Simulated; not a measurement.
Reactions of CH4O3S, SMILES `OC(O)(O)S`.

Program: an electronic-structure code. Geometries: PBE0-D4/def2-TZVP. ΔE: electronic, gas phase. CCSD(T)/CBS is the MP2 limit (def2-TZVPP, def2-QZVPP) plus CCSD(T) − MP2 in def2-TZVPP, frozen cores. This one scheme is used for every species, atoms too. For atomizations the MP2-based limit and the directly extrapolated one differ by several kJ/mol either way, and by 10 to 25 for some Ge, Se and Sn compounds, so smaller differences from it don't rank the levels. Functionals use def2-TZVPP. No spin–orbit coupling; open shells (•) take unrestricted orbitals. Spin–orbit coupling would lower the free atoms: a little for C, O, S. One conformer a species, not always the lowest.

```csv
reaction,HF/CBS(def2) (kcal/mol),PBE-D4 (kcal/mol),ωB97X-V (kcal/mol),B2PLYP (kcal/mol)
`OC(O)(O)S` + H₂O → `OC(O)(O)O` + H₂S,-13.8,-6.0,-9.3,-8.5
`OC(O)(O)S` → C• + 4 H• + 3 O• + S•,506.6,818.4,792.2,776.5
`OC(O)(O)S` → `CS(=O)(=O)O`,9.1,2.3,5.3,3.9
`OC(O)(O)S` + CH₃OH → `COC(O)(O)S` + H₂O,-0.2,-1.8,-2.0,-1.7
`OC(O)(O)S` + H₂S → `OC(O)(S)S` + H₂O,11.6,5.2,7.6,6.8
`OC(O)(O)S` + `O[SiH3]` → `OC(O)(O)O[SiH3]` + H₂S,-11.4,-4.7,-8.1,-6.6
```

Give the CCSD(T)/CBS values in the same order. (An estimate is asked.)

The calculation gave: -6.7, 792.3, 4.3, -3.3, 4.5, -6.4 kcal/mol.

Largest T1 diagnostic: 0.015, for `CS(=O)(=O)O`.

Wall times of runs on species here (3 to 12 atoms): PBE-D4/def2-TZVPP single point (10 runs), 0.2 to 3.3 s each; PBE0-D4/def2-TZVP vibrational analysis (9 runs), 0.8 s to 5.1 min each. They ran on 2 to 4 threads of various Arm Neoverse and Intel Xeon processors (where recorded). Some hosts were shared, so the times are rough. The program was a development build.
